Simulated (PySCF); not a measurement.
**What settings do to a single point of Dy(NO3)3**

The sound run of Dy(NO3)3 (singlet in the valence; each metal's 4f electrons, 9 of them, lie in its core potential, out of spins and levels) uses PySCF 2.14.0, RKS TPSS, Dy lcecp-1-SVP with ECP55, O def2-SVP, N def2-SVP; non-relativistic Hamiltonian with scalar-relativistic core potentials where named; density fitting; no spin-orbit coupling, grid (50, 194), threshold 1e-8 Eh and 55 cycles, at the relaxed geometry:

```xyz
13

Dy    0.0000    0.0000    0.0000
O     2.0609    0.1823    1.0765
O     2.0609   -0.1824   -1.0765
N     2.7800    0.0000    0.0000
O     3.9774    0.0000    0.0000
O    -1.1884    1.6937    1.0765
O    -0.8725    1.8760   -1.0765
N    -1.3900    2.4076    0.0000
O    -1.9887    3.4446    0.0000
O    -0.8726   -1.8760    1.0765
O    -1.1884   -1.6936   -1.0765
N    -1.3900   -2.4076    0.0000
O    -1.9887   -3.4445    0.0000
```

There Dy1 has a Mulliken charge of 1.24 e and the dipole about the centre of mass is 0.00 D. Each run below changes one thing and starts from free metal ions and neutral atoms unless it says otherwise; with 55 cycles, smearing, a level shift and second-order steps follow where DIIS fails, and their cycles count. Energy shifts count from the sound run. On f atoms grids over 110 angular points are at least (60, 302).

```json
{"change": "grid (99, 590)", "outcome": "converged", "cycles": "10", "energy shift (eV)": "0.0001", "largest force component (eV/Å)": "0.03", "charge on Dy1 (e)": "1.24", "dipole about the centre of mass (D)": "0.00"}
{"change": "all coordinates × 1.12", "outcome": "converged", "cycles": "14", "energy shift (eV)": "6.09", "largest force component (eV/Å)": "7.57", "charge on Dy1 (e)": "1.40", "dipole about the centre of mass (D)": "0.00"}
{"change": "O6 put 1.1 Å from Dy1, limit 60 cycles", "outcome": "converged", "cycles": "20", "energy shift (eV)": "39.12", "largest force component (eV/Å)": "114.49", "charge on Dy1 (e)": "0.33", "dipole about the centre of mass (D)": "1.89"}
{"change": "threshold 0.0001", "outcome": "converged", "cycles": "8", "energy shift (eV)": "0.0000", "largest force component (eV/Å)": "0.02", "charge on Dy1 (e)": "1.24", "dipole about the centre of mass (D)": "0.01"}
```

Question: How does the run with this change end: start from the bare core Hamiltonian, limit 93 cycles?

Answer: outcome converged, cycles 20, energy shift (eV) 0.0000, largest force component (eV/Å) 0.02, charge on Dy1 (e) 1.24, dipole about the centre of mass (D) 0.00.

Unsound on purpose, so not properties of the compound: O6 put 1.1 Å from Dy1, limit 60 cycles.

Forces carry noise of the integration grid, about 0.01 to 0.03 eV/Å.

No frequency check is given that shows the relaxed geometry to be a minimum. An lcecp potential fixes the number of 4f electrons, so in runs with it no electron can move into or out of that shell.

Run times: 6 timed runs behind this (inputs of 13 atoms) took 14 s to 1.9 min of wall time each (median 38 s), on 4 threads of Arm Neoverse V1. The hosts were shared with other jobs.
